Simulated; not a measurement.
Nudged elastic band run: F₃H₅Si₂

Input:

```yaml
crystal:
  periodic: [false, false, false]
  atoms:
    - { symbol: Si, position_ang: [0.398238, -0.294268, 0.089169] }
    - { symbol: Si, position_ang: [0.227969, -0.265321, 2.418243] }
    - { symbol: H, position_ang: [-0.96818, -1.072818, 2.831871] }
    - { symbol: H, position_ang: [1.480187, -0.868876, 2.988167] }
    - { symbol: H, position_ang: [0.084971, 1.156558, 2.879041] }
    - { symbol: F, position_ang: [1.6834, 0.551793, -0.429821] }
    - { symbol: F, position_ang: [-0.911043, 0.348086, -0.634911] }
    - { symbol: F, position_ang: [0.557018, -1.805102, -0.484273] }
    - { symbol: H, position_ang: [-2.627849, 1.047922, 0.969732] }
    - { symbol: H, position_ang: [-3.057311, 1.212026, 1.586281] }
basis:
  gaussian: { orbitals: def2-SVP }
hamiltonian:
  xc: pbe
neb:
  order_check: false
  images: 9
  f_tol: 0.5
  max_iterations: 60
  final_atoms:
    - { symbol: Si, position_ang: [-0.54682259, 0.4329453, -0.91749741] }
    - { symbol: Si, position_ang: [-0.10848807, -0.39242857, 3.34665767] }
    - { symbol: H, position_ang: [-0.4704673, -0.90959934, 4.71122252] }
    - { symbol: H, position_ang: [1.32399203, -0.73072749, 3.05040901] }
    - { symbol: H, position_ang: [-0.29361684, 1.09850167, 3.32179027] }
    - { symbol: F, position_ang: [0.48224724, 0.7020217, 0.30324729] }
    - { symbol: F, position_ang: [0.32294462, 0.07960233, -2.23012821] }
    - { symbol: F, position_ang: [-1.43889141, -0.85999733, -0.54213325] }
    - { symbol: H, position_ang: [-1.40037652, 1.61665607, -1.15084756] }
    - { symbol: H, position_ang: [-1.00312116, -1.02697434, 2.32077867] }
  initial_path:
    images:
      - { positions_ang: [[0.398238, -0.294268, 0.089169], [0.227969, -0.265321, 2.418243], [-0.96818, -1.072818, 2.831871], [1.480187, -0.868876, 2.988167], [0.084971, 1.156558, 2.879041], [1.6834, 0.551793, -0.429821], [-0.911043, 0.348086, -0.634911], [0.557018, -1.805102, -0.484273], [-2.627849, 1.047922, 0.969732], [-3.057311, 1.212026, 1.586281]] }
      - { positions_ang: [[0.32378027, -0.22865375, 0.07281394], [0.17586816, -0.20532369, 2.44994001], [-1.03571025, -0.96085663, 2.87258773], [1.39650466, -0.85202732, 3.00842131], [0.09061191, 1.20567259, 2.91665523], [1.65232961, 0.48090552, -0.44147815], [-0.89840564, 0.52676672, -0.61643656], [0.33269344, -1.71164034, -0.49446353], [-2.4316878, 0.80971298, 0.88068867], [-2.73858434, 0.94544392, 1.56477036]] }
      - { positions_ang: [[0.24932254, -0.1630395, 0.05645889], [0.12376731, -0.14532639, 2.48163701], [-1.10324051, -0.84889526, 2.91330446], [1.31282232, -0.83517863, 3.02867563], [0.09625281, 1.25478717, 2.95426945], [1.62125922, 0.41001805, -0.45313531], [-0.88576828, 0.70544743, -0.59796212], [0.10836887, -1.61817868, -0.50465407], [-2.2355266, 0.57150396, 0.79164533], [-2.41985769, 0.67886184, 1.54325972]] }
      - { positions_ang: [[0.17486482, -0.09742525, 0.04010383], [0.07166647, -0.08532908, 2.51333402], [-1.17077076, -0.73693389, 2.9540212], [1.22913998, -0.81832995, 3.04892994], [0.10189372, 1.30390176, 2.99188368], [1.59018883, 0.33913057, -0.46479246], [-0.87313092, 0.88412815, -0.57948769], [-0.11595569, -1.52471701, -0.5148446], [-2.0393654, 0.33329494, 0.702602], [-2.10113103, 0.41227975, 1.52174909]] }
      - { positions_ang: [[0.10040709, -0.03181099, 0.02374878], [0.01956562, -0.02533177, 2.54503103], [-1.23830102, -0.62497252, 2.99473793], [1.14545764, -0.80148127, 3.06918425], [0.10753463, 1.35301635, 3.02949791], [1.55911845, 0.2682431, -0.47644962], [-0.86049357, 1.06280887, -0.56101325], [-0.34028025, -1.43125535, -0.52503514], [-1.8432042, 0.09508592, 0.61355867], [-1.78240438, 0.14569767, 1.50023845]] }
      - { positions_ang: [[0.02594936, 0.03380326, 0.00739372], [-0.03253522, 0.03466554, 2.57672803], [-1.30583127, -0.51301115, 3.03545466], [1.06177529, -0.78463258, 3.08943856], [0.11317554, 1.40213093, 3.06711213], [1.52804806, 0.19735562, -0.48810677], [-0.84785621, 1.24148958, -0.54253881], [-0.56460482, -1.33779369, -0.53522567], [-1.647043, -0.1431231, 0.52451533], [-1.46367772, -0.12088441, 1.47872781]] }
      - { positions_ang: [[-0.08860503, 0.11363167, -0.17758451], [-0.04772579, -0.05075328, 2.73071396], [-1.13875848, -0.59232878, 3.37060823], [1.11421864, -0.77385157, 3.08163265], [0.03181706, 1.34140508, 3.11804776], [1.31888789, 0.29828884, -0.32983596], [-0.61369604, 1.00911213, -0.88005669], [-0.73946214, -1.24223442, -0.53660719], [-1.5977097, 0.20883273, 0.18944275], [-1.37156641, -0.3021024, 1.64713798]] }
      - { positions_ang: [[-0.20315942, 0.19346008, -0.36256273], [-0.06291636, -0.13617211, 2.88469989], [-0.97168568, -0.67164642, 3.70576181], [1.16666199, -0.76307055, 3.07382674], [-0.04954141, 1.28067923, 3.16898339], [1.10972773, 0.39922205, -0.17156515], [-0.37953588, 0.77673468, -1.21757457], [-0.91431945, -1.14667515, -0.5379887], [-1.54837641, 0.56078857, -0.14562983], [-1.2794551, -0.48332038, 1.81554815]] }
      - { positions_ang: [[-0.31771381, 0.27328848, -0.54754096], [-0.07810693, -0.22159093, 3.03868581], [-0.80461289, -0.75096406, 4.04091538], [1.21910533, -0.75228953, 3.06602083], [-0.13089989, 1.21995338, 3.21991901], [0.90056757, 0.50015527, -0.01329433], [-0.14537571, 0.54435723, -1.55509245], [-1.08917677, -1.05111587, -0.53937022], [-1.49904311, 0.9127444, -0.48070241], [-1.18734379, -0.66453837, 1.98395832]] }
      - { positions_ang: [[-0.4322682, 0.35311689, -0.73251919], [-0.0932975, -0.30700975, 3.19267174], [-0.6375401, -0.8302817, 4.37606895], [1.27154868, -0.74150851, 3.05821492], [-0.21225836, 1.15922753, 3.27085464], [0.6914074, 0.60108848, 0.14497648], [0.08878446, 0.31197978, -1.89261033], [-1.26403409, -0.9555566, -0.54075173], [-1.44970981, 1.26470023, -0.81577498], [-1.09523248, -0.84575635, 2.15236849]] }
      - { positions_ang: [[-0.54682259, 0.4329453, -0.91749741], [-0.10848807, -0.39242857, 3.34665767], [-0.4704673, -0.90959934, 4.71122252], [1.32399203, -0.73072749, 3.05040901], [-0.29361684, 1.09850167, 3.32179027], [0.48224724, 0.7020217, 0.30324729], [0.32294462, 0.07960233, -2.23012821], [-1.43889141, -0.85999733, -0.54213325], [-1.40037652, 1.61665607, -1.15084756], [-1.00312116, -1.02697434, 2.32077867]] }
```

Run as:

```bash
$ dft run input.yaml --threads 2 --pin off --max-ram 3072MiB --backend cpu --events-out ev --progress --plain --runs-dir out
```

Output, in part (warnings, iteration lines, the closing report on the highest movable image, with atoms numbered from 0):

```
NEB end point (image 0): max|allowed force component| = 1.092e-2 eV/Å (the criterion of neb.relax_end_points is 1.000e-1)
NEB end point (image 10): max|allowed force component| = 1.459e-2 eV/Å (the criterion of neb.relax_end_points is 1.000e-1)
NEB iter   1: max|band force component| = 1.056e2 eV/Å  barrier→ = 26.4971 eV  barrier← = 26.7179 eV  Δτ_max = 0.2000 Å  (304 SCF iters)
NEB iter   2: max|band force component| = 2.012e1 eV/Å  barrier→ = 5.7836 eV  barrier← = 6.0044 eV  Δτ_max = 0.2000 Å  (282 SCF iters)
NEB iter   3: max|band force component| = 1.248e1 eV/Å  barrier→ = 3.1503 eV  barrier← = 3.3711 eV  Δτ_max = 0.2000 Å  (254 SCF iters)
NEB iter   4: max|band force component| = 5.180e0 eV/Å  barrier→ = 2.3144 eV  barrier← = 2.5352 eV  Δτ_max = 0.1975 Å  (268 SCF iters)
NEB iter   5: max|band force component| = 2.462e0 eV/Å  barrier→ = 2.7630 eV  barrier← = 2.9838 eV  Δτ_max = 0.2000 Å  (275 SCF iters)
NEB iter   6: max|band force component| = 2.470e0 eV/Å  barrier→ = 3.0395 eV  barrier← = 3.2603 eV  Δτ_max = 0.1008 Å  (267 SCF iters)
NEB iter   7: max|band force component| = 1.314e0 eV/Å  barrier→ = 2.8134 eV  barrier← = 3.0342 eV  Δτ_max = 0.1008 Å  (247 SCF iters)
NEB iter   8: max|band force component| = 1.313e0 eV/Å  barrier→ = 2.4400 eV  barrier← = 2.6608 eV  Δτ_max = 0.0989 Å  (245 SCF iters)
NEB iter   9: max|band force component| = 7.923e-1 eV/Å  barrier→ = 2.1598 eV  barrier← = 2.3806 eV  Δτ_max = 0.1006 Å  (252 SCF iters)
NEB iter  10: max|band force component| = 7.413e-1 eV/Å  barrier→ = 2.0104 eV  barrier← = 2.2312 eV  Δτ_max = 0.2000 Å  (248 SCF iters)
NEB iter  11: max|band force component| = 1.019e0 eV/Å  barrier→ = 1.7968 eV  barrier← = 2.0176 eV  Δτ_max = 0.1023 Å  (257 SCF iters)
NEB iter  12: max|band force component| = 8.037e-1 eV/Å  barrier→ = 1.8392 eV  barrier← = 2.0600 eV  Δτ_max = 0.1009 Å  (251 SCF iters)
NEB iter  13: max|band force component| = 1.320e0 eV/Å  barrier→ = 1.7482 eV  barrier← = 1.9690 eV  CI = image 5  Δτ_max = 0.1002 Å  (254 SCF iters)
NEB iter  14: max|band force component| = 1.278e0 eV/Å  barrier→ = 2.0523 eV  barrier← = 2.2731 eV  CI = image 5  Δτ_max = 0.1970 Å  (251 SCF iters)
NEB iter  15: max|band force component| = 1.155e0 eV/Å  barrier→ = 2.4200 eV  barrier← = 2.6408 eV  CI = image 5  Δτ_max = 0.1013 Å  (255 SCF iters)
NEB iter  16: max|band force component| = 7.464e-1 eV/Å  barrier→ = 2.4992 eV  barrier← = 2.7200 eV  CI = image 5  Δτ_max = 0.1376 Å  (245 SCF iters)
NEB iter  17: max|band force component| = 7.211e-1 eV/Å  barrier→ = 2.4969 eV  barrier← = 2.7177 eV  CI = image 5  Δτ_max = 0.0431 Å  (245 SCF iters)
NEB iter  18: max|band force component| = 3.782e-1 eV/Å  barrier→ = 2.4888 eV  barrier← = 2.7096 eV  CI = image 5  Δτ_max = 0.0000 Å  (478 SCF iters)
Total energy: -23961.18581724 eV, -880.5573373084 hartree
Atom 0 at    -0.341630     0.003217     0.056228 Å, force    -0.368729    -0.032856    -0.404115 eV/Å
Atom 1 at    -0.029434     0.035727     2.633009 Å, force     0.022355    -0.011269     0.115207 eV/Å
Atom 2 at    -1.192176    -0.258555     3.552097 Å, force     0.025292     0.016700    -0.008413 eV/Å
Atom 3 at     1.043310    -0.993846     2.827525 Å, force    -0.013631    -0.003920    -0.001322 eV/Å
Atom 4 at     0.455928     1.435473     2.868161 Å, force     0.003670    -0.002386    -0.006815 eV/Å
Atom 5 at     1.270188     0.281434     0.214035 Å, force     0.241375     0.055023     0.058996 eV/Å
Atom 6 at    -0.747489     1.366592    -0.741936 Å, force     0.054703    -0.180948     0.150612 eV/Å
Atom 7 at    -0.272700    -1.407186    -0.757659 Å, force    -0.014403     0.166671     0.141545 eV/Å
Atom 8 at    -1.988447    -0.270661     0.289126 Å, force     0.067906    -0.006603     0.010285 eV/Å
Atom 9 at    -1.330149    -0.182195     1.272913 Å, force    -0.018538    -0.000412    -0.055980 eV/Å
Dipole moment:    -0.180468    -0.036724     0.495480 e Å
```

The run converged. The threshold of 0.5 eV/Å is loose, so the images may lie well off the minimum-energy path. Neighbouring images differ by up to 2.0 eV, so the band resolves the path poorly. The order of the point at the top wasn't checked. The orbitals stay closed-shell, which can raise the energy where a bond breaks towards radicals; this wasn't checked here.

Final band (atoms are numbered from 1 in the order of the input):

```
image  path coordinate (Å)  energy (kJ/mol)  Si1–Si2 (Å)  H9–H10 (Å)  Si1–H9 (Å)
    0                 0.00              0.0         2.34        0.77        3.43
    1                 1.01              0.7         2.34        0.77        3.45
    2                 2.02              1.9         2.34        0.77        3.28
    3                 3.03              7.4         2.34        0.77        2.92
    4                 4.03             48.2         2.36        0.77        2.36
    5                 5.04            240.1         2.60        1.19        1.69
    6                 6.21             48.7         3.27        1.81        1.48
    7                 7.37            -14.8         3.91        2.25        1.48
    8                 8.54            -20.0         4.11        2.86        1.48
    9                 9.71            -20.8         4.19        3.59        1.48
   10                10.88            -21.3         4.37        4.38        1.48
```

Time of the run: 4.9 min on 2 threads of Arm Neoverse V1 (shared host), peak memory 0.14 GiB.
